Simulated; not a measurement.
Ti4C4. Charge 0, multiplicity 1. Geometry PBE0-D4/def2-SVP.

```xyz
8

Ti   -0.7375   -0.1419    2.2218
Ti    0.3397    1.2438    0.3476
Ti   -1.3535   -0.3919   -0.9119
Ti    1.4316   -0.8098   -0.6008
C    -0.7026    1.3023   -1.4091
C     0.3945    0.4502   -1.5897
C    -0.2536   -1.0393    0.5653
C     0.8814   -0.6134    1.3767
```

The 6-31G sets use Cartesian d functions. B3LYP takes the VWN-RPA correlation. HSE06 is defined as in plane-wave codes, on full-range PBE exchange. At HF/def2-TZVP the restricted singlet is unstable: a solution with broken spin symmetry lies lower. The restricted singlet is unstable towards broken spin symmetry in Hartree–Fock (as tested in another run); at PBE-D4/def2-SVP, PBE-D4/def2-TZVP, B3LYP-D4/6-31G, HSE06-D4/def2-TZVP this wasn't settled. At PBE0-D4/def2-TZVP a triplet of charge 0 lies 0.38 eV below the restricted singlet, each at its own geometry. The structure comes from a short search, and lower isomers may exist.

Q: Estimate the orbital energies around the gap (eV) with HF/def2-TZVP, PBE-D4/def2-SVP, PBE-D4/def2-TZVP, B3LYP-D4/6-31G, HSE06-D4/def2-TZVP.

A: 
```json
{"orbital": "HOMO−5", "HF/def2-TZVP": "-8.00", "PBE-D4/def2-SVP": "-4.76", "PBE-D4/def2-TZVP": "-4.92", "B3LYP-D4/6-31G": "-5.72", "HSE06-D4/def2-TZVP": "-5.50"}
{"orbital": "HOMO−4", "HF/def2-TZVP": "-7.54", "PBE-D4/def2-SVP": "-3.85", "PBE-D4/def2-TZVP": "-4.06", "B3LYP-D4/6-31G": "-4.73", "HSE06-D4/def2-TZVP": "-4.55"}
{"orbital": "HOMO−3", "HF/def2-TZVP": "-6.60", "PBE-D4/def2-SVP": "-3.67", "PBE-D4/def2-TZVP": "-3.87", "B3LYP-D4/6-31G": "-4.45", "HSE06-D4/def2-TZVP": "-4.28"}
{"orbital": "HOMO−2", "HF/def2-TZVP": "-6.43", "PBE-D4/def2-SVP": "-3.51", "PBE-D4/def2-TZVP": "-3.70", "B3LYP-D4/6-31G": "-4.37", "HSE06-D4/def2-TZVP": "-4.13"}
{"orbital": "HOMO−1", "HF/def2-TZVP": "-5.70", "PBE-D4/def2-SVP": "-3.22", "PBE-D4/def2-TZVP": "-3.42", "B3LYP-D4/6-31G": "-3.96", "HSE06-D4/def2-TZVP": "-3.75"}
{"orbital": "HOMO", "HF/def2-TZVP": "-5.48", "PBE-D4/def2-SVP": "-2.86", "PBE-D4/def2-TZVP": "-3.08", "B3LYP-D4/6-31G": "-3.59", "HSE06-D4/def2-TZVP": "-3.41"}
{"orbital": "LUMO", "HF/def2-TZVP": "0.33", "PBE-D4/def2-SVP": "-2.47", "PBE-D4/def2-TZVP": "-2.72", "B3LYP-D4/6-31G": "-2.06", "HSE06-D4/def2-TZVP": "-2.23"}
{"orbital": "LUMO+1", "HF/def2-TZVP": "0.65", "PBE-D4/def2-SVP": "-2.33", "PBE-D4/def2-TZVP": "-2.56", "B3LYP-D4/6-31G": "-1.96", "HSE06-D4/def2-TZVP": "-2.10"}
{"orbital": "LUMO+2", "HF/def2-TZVP": "0.85", "PBE-D4/def2-SVP": "-2.09", "PBE-D4/def2-TZVP": "-2.28", "B3LYP-D4/6-31G": "-1.70", "HSE06-D4/def2-TZVP": "-1.84"}
{"orbital": "LUMO+3", "HF/def2-TZVP": "1.19", "PBE-D4/def2-SVP": "-1.92", "PBE-D4/def2-TZVP": "-2.14", "B3LYP-D4/6-31G": "-1.67", "HSE06-D4/def2-TZVP": "-1.80"}
{"orbital": "LUMO+4", "HF/def2-TZVP": "1.42", "PBE-D4/def2-SVP": "-1.80", "PBE-D4/def2-TZVP": "-2.06", "B3LYP-D4/6-31G": "-1.48", "HSE06-D4/def2-TZVP": "-1.62"}
{"orbital": "LUMO+5", "HF/def2-TZVP": "1.54", "PBE-D4/def2-SVP": "-1.80", "PBE-D4/def2-TZVP": "-1.99", "B3LYP-D4/6-31G": "-1.36", "HSE06-D4/def2-TZVP": "-1.52"}
```

Cost: 5 timed runs behind this (inputs of 8 atoms) needed 6 to 73 s of wall time each (median 15 s), on 4 threads of Arm Neoverse V1. Of these: PBE-D4/def2-SVP single point, 6 s; PBE-D4/def2-TZVP single point, 12 s; B3LYP-D4/6-31G single point, 15 s. Launch command: `dft run in.yaml --threads 4 --pin off --events-out ev --progress --plain --max-ram 6963MiB`. This isn't a like-for-like benchmark. The hosts were shared with other jobs. The program was a development build.
